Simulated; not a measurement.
Species: C$_{10}$H$_{8}$N$_{2}$, SMILES `c1ccc(-c2cncnc2)cc1` with one electron removed (charge 1, multiplicity 2).

Give a relaxed geometry from B3LYP-D3(BJ)/def2-SVP.

One answer among several that fit: the end point of this relaxation, one of several conformers (outside a Z-matrix the atoms follow the SMILES, hydrogens last).
Z-matrix (Å, degrees):
```
C
C 1 1.4283
C 2 1.3817 1 120.39
H 2 1.0913 3 119.79 1 -178.82
H 3 1.0915 2 120.27 4 0.85
C 3 1.4114 5 119.90 2 179.96
H 6 1.0926 3 119.67 5 0.19
C 6 1.4114 7 119.67 3 -180.00
C 8 1.3817 6 119.83 7 -179.85
H 9 1.0913 8 119.79 6 -179.12
H 8 1.0915 9 120.27 10 0.84
C 1 1.4436 2 120.54 4 -1.03
C 12 1.4278 1 123.17 2 -30.33
N 13 1.3145 12 121.95 1 178.57
C 14 1.3352 13 120.19 12 2.86
N 15 1.3352 14 121.97 13 -1.45
C 16 1.3145 15 120.19 14 -1.43
H 15 1.0939 16 119.01 17 178.54
H 13 1.0955 14 117.01 15 -170.85
H 17 1.0955 16 117.01 15 -170.86
```
